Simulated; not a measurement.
# Molecular dynamics of F₃H₃OSi

input.yaml

```yaml
crystal:
  periodic: [false, false, false]
  atoms:
    - { symbol: Si, position_ang: [-0.269346, 0.031526, -0.119087] }
    - { symbol: H, position_ang: [-0.060494, 0.75759, 1.389536] }
    - { symbol: F, position_ang: [1.154447, -0.70353, 0.085682] }
    - { symbol: F, position_ang: [-0.25817, 1.468701, -0.844228] }
    - { symbol: F, position_ang: [-0.833575, -0.895937, -1.332822] }
    - { symbol: O, position_ang: [-1.702718, -0.354617, 0.908284] }
    - { symbol: H, position_ang: [-2.284193, -1.136235, 0.915398] }
    - { symbol: H, position_ang: [-1.007953, 0.202802, 1.631137] }
basis:
  gaussian: { orbitals: def2-SVP }
hamiltonian:
  xc: b3lyp
md:
  timestep: 0.5
  n_steps: 200
  ensemble: nve
  temperature: 300.0
  initial_velocities: maxwell_boltzmann
  seed: 2982
```

Launched with:

```bash
$ dft run input.yaml --threads 2 --pin off --max-ram 3072MiB --backend cpu --events-out ev --progress --plain --runs-dir out
```

It starts at the highest image of a converged band. Of that band: Neighbouring images differ by up to 1.9 eV, so the band resolves the path poorly. A vibrational analysis at the climbing image gives one clearly imaginary mode, 1359i cm⁻¹: a first-order saddle point.

Output, in part (one step line in 3, the closing report, with atoms numbered from 0):

```
md step     0: t =     0.00 fs  T =   300.0 K  F+E_penalty+E_count = -18117.47762195 eV  E_kin = 0.232668 eV  conserved = -18117.24495395 eV  (25 SCF iters)
md step     3: t =     1.50 fs  T =   281.4 K  F+E_penalty+E_count = -18117.46310855 eV  E_kin = 0.218230 eV  conserved = -18117.24487873 eV  (24 SCF iters)
md step     6: t =     3.00 fs  T =   238.5 K  F+E_penalty+E_count = -18117.42972357 eV  E_kin = 0.184968 eV  conserved = -18117.24475512 eV  (24 SCF iters)
md step     9: t =     4.50 fs  T =   192.8 K  F+E_penalty+E_count = -18117.39419902 eV  E_kin = 0.149531 eV  conserved = -18117.24466814 eV  (25 SCF iters)
md step    12: t =     6.00 fs  T =   160.5 K  F+E_penalty+E_count = -18117.36911943 eV  E_kin = 0.124490 eV  conserved = -18117.24462968 eV  (25 SCF iters)
md step    15: t =     7.50 fs  T =   148.8 K  F+E_penalty+E_count = -18117.36006603 eV  E_kin = 0.115433 eV  conserved = -18117.24463296 eV  (26 SCF iters)
md step    18: t =     9.00 fs  T =   157.2 K  F+E_penalty+E_count = -18117.36655772 eV  E_kin = 0.121889 eV  conserved = -18117.24466885 eV  (26 SCF iters)
md step    21: t =    10.50 fs  T =   180.1 K  F+E_penalty+E_count = -18117.38435958 eV  E_kin = 0.139670 eV  conserved = -18117.24468920 eV  (25 SCF iters)
md step    24: t =    12.00 fs  T =   216.1 K  F+E_penalty+E_count = -18117.41223881 eV  E_kin = 0.167597 eV  conserved = -18117.24464150 eV  (25 SCF iters)
md step    27: t =    13.50 fs  T =   276.2 K  F+E_penalty+E_count = -18117.45875301 eV  E_kin = 0.214223 eV  conserved = -18117.24452975 eV  (25 SCF iters)
md step    30: t =    15.00 fs  T =   382.7 K  F+E_penalty+E_count = -18117.54125278 eV  E_kin = 0.296812 eV  conserved = -18117.24444031 eV  (24 SCF iters)
md step    33: t =    16.50 fs  T =   554.7 K  F+E_penalty+E_count = -18117.67468527 eV  E_kin = 0.430201 eV  conserved = -18117.24448433 eV  (25 SCF iters)
md step    36: t =    18.00 fs  T =   789.9 K  F+E_penalty+E_count = -18117.85733513 eV  E_kin = 0.612653 eV  conserved = -18117.24468170 eV  (25 SCF iters)
md step    39: t =    19.50 fs  T =  1060.7 K  F+E_penalty+E_count = -18118.06758799 eV  E_kin = 0.822667 eV  conserved = -18117.24492055 eV  (25 SCF iters)
md step    42: t =    21.00 fs  T =  1328.9 K  F+E_penalty+E_count = -18118.27576107 eV  E_kin = 1.030674 eV  conserved = -18117.24508669 eV  (25 SCF iters)
md step    45: t =    22.50 fs  T =  1564.7 K  F+E_penalty+E_count = -18118.45868342 eV  E_kin = 1.213553 eV  conserved = -18117.24513043 eV  (24 SCF iters)
md step    48: t =    24.00 fs  T =  1756.3 K  F+E_penalty+E_count = -18118.60722743 eV  E_kin = 1.362135 eV  conserved = -18117.24509210 eV  (24 SCF iters)
md step    51: t =    25.50 fs  T =  1905.7 K  F+E_penalty+E_count = -18118.72303753 eV  E_kin = 1.478017 eV  conserved = -18117.24502013 eV  (24 SCF iters)
md step    54: t =    27.00 fs  T =  2021.6 K  F+E_penalty+E_count = -18118.81284405 eV  E_kin = 1.567894 eV  conserved = -18117.24495013 eV  (24 SCF iters)
md step    57: t =    28.50 fs  T =  2113.8 K  F+E_penalty+E_count = -18118.88430746 eV  E_kin = 1.639405 eV  conserved = -18117.24490225 eV  (24 SCF iters)
md step    60: t =    30.00 fs  T =  2191.2 K  F+E_penalty+E_count = -18118.94424717 eV  E_kin = 1.699401 eV  conserved = -18117.24484622 eV  (24 SCF iters)
md step    63: t =    31.50 fs  T =  2264.2 K  F+E_penalty+E_count = -18119.00080034 eV  E_kin = 1.756005 eV  conserved = -18117.24479512 eV  (24 SCF iters)
md step    66: t =    33.00 fs  T =  2342.8 K  F+E_penalty+E_count = -18119.06170737 eV  E_kin = 1.816957 eV  conserved = -18117.24474993 eV  (27 SCF iters)
md step    69: t =    34.50 fs  T =  2434.6 K  F+E_penalty+E_count = -18119.13288527 eV  E_kin = 1.888145 eV  conserved = -18117.24474068 eV  (27 SCF iters)
md step    72: t =    36.00 fs  T =  2540.6 K  F+E_penalty+E_count = -18119.21515575 eV  E_kin = 1.970354 eV  conserved = -18117.24480184 eV  (24 SCF iters)
md step    75: t =    37.50 fs  T =  2650.4 K  F+E_penalty+E_count = -18119.30048507 eV  E_kin = 2.055580 eV  conserved = -18117.24490538 eV  (24 SCF iters)
md step    78: t =    39.00 fs  T =  2746.4 K  F+E_penalty+E_count = -18119.37498279 eV  E_kin = 2.129975 eV  conserved = -18117.24500805 eV  (24 SCF iters)
md step    81: t =    40.50 fs  T =  2809.4 K  F+E_penalty+E_count = -18119.42391135 eV  E_kin = 2.178847 eV  conserved = -18117.24506438 eV  (24 SCF iters)
md step    84: t =    42.00 fs  T =  2827.9 K  F+E_penalty+E_count = -18119.43826329 eV  E_kin = 2.193227 eV  conserved = -18117.24503641 eV  (24 SCF iters)
md step    87: t =    43.50 fs  T =  2804.1 K  F+E_penalty+E_count = -18119.41975831 eV  E_kin = 2.174786 eV  conserved = -18117.24497222 eV  (24 SCF iters)
md step    90: t =    45.00 fs  T =  2748.8 K  F+E_penalty+E_count = -18119.37676837 eV  E_kin = 2.131872 eV  conserved = -18117.24489629 eV  (24 SCF iters)
md step    93: t =    46.50 fs  T =  2675.5 K  F+E_penalty+E_count = -18119.31984551 eV  E_kin = 2.074997 eV  conserved = -18117.24484844 eV  (24 SCF iters)
md step    96: t =    48.00 fs  T =  2593.1 K  F+E_penalty+E_count = -18119.25590575 eV  E_kin = 2.011066 eV  conserved = -18117.24483942 eV  (24 SCF iters)
md step    99: t =    49.50 fs  T =  2503.5 K  F+E_penalty+E_count = -18119.18644951 eV  E_kin = 1.941612 eV  conserved = -18117.24483719 eV  (24 SCF iters)
md step   102: t =    51.00 fs  T =  2406.9 K  F+E_penalty+E_count = -18119.11150203 eV  E_kin = 1.866666 eV  conserved = -18117.24483557 eV  (24 SCF iters)
md step   105: t =    52.50 fs  T =  2304.2 K  F+E_penalty+E_count = -18119.03185310 eV  E_kin = 1.787040 eV  conserved = -18117.24481266 eV  (24 SCF iters)
md step   108: t =    54.00 fs  T =  2200.3 K  F+E_penalty+E_count = -18118.95126599 eV  E_kin = 1.706491 eV  conserved = -18117.24477497 eV  (24 SCF iters)
md step   111: t =    55.50 fs  T =  2102.1 K  F+E_penalty+E_count = -18118.87507127 eV  E_kin = 1.630323 eV  conserved = -18117.24474834 eV  (24 SCF iters)
md step   114: t =    57.00 fs  T =  2015.1 K  F+E_penalty+E_count = -18118.80754299 eV  E_kin = 1.562818 eV  conserved = -18117.24472509 eV  (25 SCF iters)
md step   117: t =    58.50 fs  T =  1942.4 K  F+E_penalty+E_count = -18118.75121398 eV  E_kin = 1.506482 eV  conserved = -18117.24473221 eV  (27 SCF iters)
md step   120: t =    60.00 fs  T =  1883.5 K  F+E_penalty+E_count = -18118.70554954 eV  E_kin = 1.460800 eV  conserved = -18117.24474949 eV  (27 SCF iters)
md step   123: t =    61.50 fs  T =  1836.4 K  F+E_penalty+E_count = -18118.66898136 eV  E_kin = 1.424216 eV  conserved = -18117.24476525 eV  (25 SCF iters)
md step   126: t =    63.00 fs  T =  1799.3 K  F+E_penalty+E_count = -18118.64020602 eV  E_kin = 1.395442 eV  conserved = -18117.24476444 eV  (25 SCF iters)
md step   129: t =    64.50 fs  T =  1773.4 K  F+E_penalty+E_count = -18118.62006742 eV  E_kin = 1.375341 eV  conserved = -18117.24472679 eV  (25 SCF iters)
md step   132: t =    66.00 fs  T =  1765.2 K  F+E_penalty+E_count = -18118.61368246 eV  E_kin = 1.369004 eV  conserved = -18117.24467886 eV  (24 SCF iters)
md step   135: t =    67.50 fs  T =  1782.8 K  F+E_penalty+E_count = -18118.62728481 eV  E_kin = 1.382636 eV  conserved = -18117.24464909 eV  (24 SCF iters)
md step   138: t =    69.00 fs  T =  1831.9 K  F+E_penalty+E_count = -18118.66537507 eV  E_kin = 1.420712 eV  conserved = -18117.24466290 eV  (24 SCF iters)
md step   141: t =    70.50 fs  T =  1910.4 K  F+E_penalty+E_count = -18118.72639207 eV  E_kin = 1.481660 eV  conserved = -18117.24473188 eV  (24 SCF iters)
md step   144: t =    72.00 fs  T =  2007.1 K  F+E_penalty+E_count = -18118.80141376 eV  E_kin = 1.556609 eV  conserved = -18117.24480507 eV  (24 SCF iters)
md step   147: t =    73.50 fs  T =  2108.4 K  F+E_penalty+E_count = -18118.88006419 eV  E_kin = 1.635199 eV  conserved = -18117.24486486 eV  (24 SCF iters)
md step   150: t =    75.00 fs  T =  2204.0 K  F+E_penalty+E_count = -18118.95421082 eV  E_kin = 1.709328 eV  conserved = -18117.24488280 eV  (24 SCF iters)
md step   153: t =    76.50 fs  T =  2290.5 K  F+E_penalty+E_count = -18119.02125158 eV  E_kin = 1.776388 eV  conserved = -18117.24486406 eV  (24 SCF iters)
md step   156: t =    78.00 fs  T =  2370.0 K  F+E_penalty+E_count = -18119.08290561 eV  E_kin = 1.838052 eV  conserved = -18117.24485400 eV  (24 SCF iters)
md step   159: t =    79.50 fs  T =  2443.6 K  F+E_penalty+E_count = -18119.14001451 eV  E_kin = 1.895159 eV  conserved = -18117.24485594 eV  (24 SCF iters)
md step   162: t =    81.00 fs  T =  2510.4 K  F+E_penalty+E_count = -18119.19185739 eV  E_kin = 1.946977 eV  conserved = -18117.24488050 eV  (24 SCF iters)
md step   165: t =    82.50 fs  T =  2566.7 K  F+E_penalty+E_count = -18119.23550712 eV  E_kin = 1.990598 eV  conserved = -18117.24490886 eV  (24 SCF iters)
md step   168: t =    84.00 fs  T =  2608.5 K  F+E_penalty+E_count = -18119.26793869 eV  E_kin = 2.023030 eV  conserved = -18117.24490898 eV  (24 SCF iters)
md step   171: t =    85.50 fs  T =  2635.8 K  F+E_penalty+E_count = -18119.28914588 eV  E_kin = 2.044259 eV  conserved = -18117.24488648 eV  (24 SCF iters)
md step   174: t =    87.00 fs  T =  2652.2 K  F+E_penalty+E_count = -18119.30178047 eV  E_kin = 2.056930 eV  conserved = -18117.24485035 eV  (24 SCF iters)
md step   177: t =    88.50 fs  T =  2662.6 K  F+E_penalty+E_count = -18119.30982080 eV  E_kin = 2.064972 eV  conserved = -18117.24484840 eV  (24 SCF iters)
md step   180: t =    90.00 fs  T =  2667.1 K  F+E_penalty+E_count = -18119.31338393 eV  E_kin = 2.068484 eV  conserved = -18117.24489955 eV  (24 SCF iters)
md step   183: t =    91.50 fs  T =  2657.3 K  F+E_penalty+E_count = -18119.30590479 eV  E_kin = 2.060922 eV  conserved = -18117.24498291 eV  (24 SCF iters)
md step   186: t =    93.00 fs  T =  2619.0 K  F+E_penalty+E_count = -18119.27624180 eV  E_kin = 2.031184 eV  conserved = -18117.24505757 eV  (24 SCF iters)
md step   189: t =    94.50 fs  T =  2539.1 K  F+E_penalty+E_count = -18119.21430013 eV  E_kin = 1.969243 eV  conserved = -18117.24505743 eV  (25 SCF iters)
md step   192: t =    96.00 fs  T =  2417.3 K  F+E_penalty+E_count = -18119.11971469 eV  E_kin = 1.874738 eV  conserved = -18117.24497683 eV  (24 SCF iters)
md step   195: t =    97.50 fs  T =  2268.0 K  F+E_penalty+E_count = -18119.00380939 eV  E_kin = 1.758972 eV  conserved = -18117.24483763 eV  (24 SCF iters)
md step   198: t =    99.00 fs  T =  2116.8 K  F+E_penalty+E_count = -18118.88640646 eV  E_kin = 1.641719 eV  conserved = -18117.24468722 eV  (25 SCF iters)
md step   200: t =   100.00 fs  T =  2028.5 K  F+E_penalty+E_count = -18118.81782071 eV  E_kin = 1.573200 eV  conserved = -18117.24462093 eV  (24 SCF iters)
Total energy: -18118.81810273 eV, -665.8542838993 hartree
Atom 0 at    -0.518647    -0.146619    -0.186647 Å, force     3.273686    -0.133106    -4.488726 eV/Å
Atom 1 at     4.712028     5.488176     4.893418 Å, force     0.149806    -0.016301    -0.099853 eV/Å
Atom 2 at     0.931941    -0.809460     0.334302 Å, force    -1.926487     1.635689    -0.132770 eV/Å
Atom 3 at    -0.477124     1.382817    -0.869378 Å, force     0.158370    -1.212706     2.317628 eV/Å
Atom 4 at    -0.604994    -0.833824    -1.671585 Å, force    -0.401044    -0.423712     1.145324 eV/Å
Atom 5 at    -1.731118    -0.580584     0.726690 Å, force    -1.026071     0.277090     1.207121 eV/Å
Atom 6 at    -2.000669    -0.086098     1.512081 Å, force    -0.078397    -0.143268    -0.048654 eV/Å
Atom 7 at     5.345113     5.416682     4.468222 Å, force    -0.149862     0.016315     0.099928 eV/Å
Dipole moment:    -0.357374     0.235146     0.748253 e Å
```

The run went to its last step. The conserved energy stayed within 0.065 meV per atom of its start (net change 0.042 meV per atom), so the integration is sound. The kinetic energy rose, since the run started high on the potential surface and went downhill. It ends in pieces (F3HOSi + H2), so much of that is their flight and rotation, not heat. A run of 0.1 ps of so small a system gives no equilibrium averages. The orbitals stay closed-shell, which can raise the energy where a bond breaks towards radicals; this wasn't checked here.

Between its relaxed ends the band would form Si1–O6, H2–H8 and break Si1–H2, O6–H8. These pairs go: Si1–O6 1.81 → 1.58 Å, H2–H8 1.12 → 0.77 Å, Si1–H2 1.69 → 9.22 Å, O6–H8 1.15 → 10.00 Å. In the last frame they stand as after the step (other bonds may differ from the relaxed reactants and products). It ends as F3HOSi + H2. Pairs count as bonded within 1.25 times the sum of covalent radii (0.12 Å more for H–H).

Last frame:

```xyz
8
Properties=species:S:1:pos:R:3
Si -0.519 -0.147 -0.187
H 4.712 5.488 4.893
F 0.932 -0.809 0.334
F -0.477 1.383 -0.869
F -0.605 -0.834 -1.672
O -1.731 -0.581 0.727
H -2.001 -0.086 1.512
H 5.345 5.417 4.468
```

Time of the run: 4.9 min on 2 threads of Arm Neoverse V1 (shared host), peak memory 0.17 GiB.
